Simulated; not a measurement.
Neutral roentgenium, 111 electrons, occupied as [Rn] 5f14 6d10 7s1 (a chosen configuration; the ground configuration is not known). Calculated with a radial shooting solver on a logarithmic mesh with Libxc functionals: Dirac Kohn-Sham, PBE, spin-unpolarised, spherical densities, point nucleus.

Normalised radial functions P(r) = r R(r) (large component), r in bohr:

| r | 5f5/2 | 6p3/2 | 6d3/2 |
|---|---|---|---|
| 0.0007172 | 0.0000 | 0.0016 | 0.0000 |
| 0.0008416 | 0.0000 | 0.0022 | 0.0001 |
| 0.0009797 | 0.0000 | 0.0028 | 0.0001 |
| 0.00115 | 0.0000 | 0.0038 | 0.0001 |
| 0.001338 | 0.0000 | 0.0049 | 0.0002 |
| 0.001571 | 0.0000 | 0.0065 | 0.0002 |
| 0.001829 | 0.0000 | 0.0084 | 0.0003 |
| 0.002146 | 0.0000 | 0.0111 | 0.0004 |
| 0.002498 | 0.0000 | 0.0144 | 0.0006 |
| 0.002932 | 0.0000 | 0.0188 | 0.0008 |
| 0.003413 | 0.0000 | 0.0241 | 0.0011 |
| 0.004005 | 0.0000 | 0.0312 | 0.0016 |
| 0.004662 | 0.0001 | 0.0396 | 0.0022 |
| 0.005471 | 0.0001 | 0.0506 | 0.0031 |
| 0.00637 | 0.0001 | 0.0634 | 0.0043 |
| 0.007475 | 0.0003 | 0.0794 | 0.0062 |
| 0.008702 | 0.0004 | 0.0973 | 0.0087 |
| 0.01021 | 0.0007 | 0.1188 | 0.0123 |
| 0.01189 | 0.0012 | 0.1413 | 0.0171 |
| 0.01395 | 0.0021 | 0.1659 | 0.0240 |
| 0.01624 | 0.0034 | 0.1884 | 0.0329 |
| 0.01906 | 0.0058 | 0.2084 | 0.0453 |
| 0.02219 | 0.0095 | 0.2201 | 0.0606 |
| 0.02604 | 0.0157 | 0.2197 | 0.0808 |
| 0.03031 | 0.0251 | 0.2023 | 0.1039 |
| 0.03557 | 0.0404 | 0.1611 | 0.1316 |
| 0.04141 | 0.0625 | 0.0977 | 0.1593 |
| 0.0486 | 0.0969 | 0.0071 | 0.1863 |
| 0.05657 | 0.1434 | -0.0935 | 0.2045 |
| 0.06639 | 0.2102 | -0.1981 | 0.2086 |
| 0.07729 | 0.2927 | -0.2728 | 0.1904 |
| 0.0907 | 0.3984 | -0.2974 | 0.1411 |
| 0.1056 | 0.5104 | -0.2478 | 0.0639 |
| 0.1239 | 0.6262 | -0.1133 | -0.0429 |
| 0.1442 | 0.7126 | 0.0711 | -0.1517 |
| 0.1693 | 0.7485 | 0.2700 | -0.2452 |
| 0.1971 | 0.7003 | 0.3927 | -0.2828 |
| 0.2313 | 0.5381 | 0.3830 | -0.2418 |
| 0.2692 | 0.2729 | 0.2171 | -0.1206 |
| 0.3159 | -0.1013 | -0.0804 | 0.0687 |
| 0.3678 | -0.4989 | -0.3779 | 0.2563 |
| 0.4316 | -0.8895 | -0.5696 | 0.3923 |
| 0.5025 | -1.1652 | -0.5390 | 0.4082 |
| 0.5897 | -1.3040 | -0.2660 | 0.2827 |
| 0.6865 | -1.2830 | 0.1454 | 0.0515 |
| 0.8056 | -1.1301 | 0.5974 | -0.2488 |
| 0.9378 | -0.9112 | 0.9187 | -0.5206 |
| 1.101 | -0.6603 | 1.0660 | -0.7332 |
| 1.281 | -0.4444 | 1.0233 | -0.8365 |
| 1.503 | -0.2658 | 0.8430 | -0.8417 |
| 1.75 | -0.1482 | 0.6178 | -0.7694 |
| 2.054 | -0.0719 | 0.3923 | -0.6445 |
| 2.391 | -0.0323 | 0.2256 | -0.5083 |
| 2.806 | -0.0122 | 0.1101 | -0.3696 |
| 3.267 | -0.0042 | 0.0483 | -0.2558 |
| 3.834 | -0.0011 | 0.0172 | -0.1616 |
| 4.463 | -0.0003 | 0.0054 | -0.0972 |
| 5.237 | 0.0000 | 0.0013 | -0.0522 |
| 6.097 | 0.0000 | 0.0003 | -0.0262 |
| 7.155 | 0.0000 | 0.0000 | -0.0112 |
| 8.329 | 0.0000 | 0.0000 | -0.0043 |

5f5/2: eigenvalue -65.369 eV, 1 radial node at r = 0.303 bohr, <r> = 0.724 bohr, 90 % of the charge inside 1.09 bohr. 6p3/2: eigenvalue -48.088 eV, 4 radial nodes at r = 0.0491, 0.136, 0.304, 0.653 bohr, <r> = 1.27 bohr, 90 % of the charge inside 1.82 bohr. 6d3/2: eigenvalue -8.135 eV, 3 radial nodes at r = 0.117, 0.299, 0.706 bohr, <r> = 1.76 bohr, 90 % of the charge inside 2.71 bohr.

Timing: the run behind this took 0.31 s on one thread (processor not recorded).
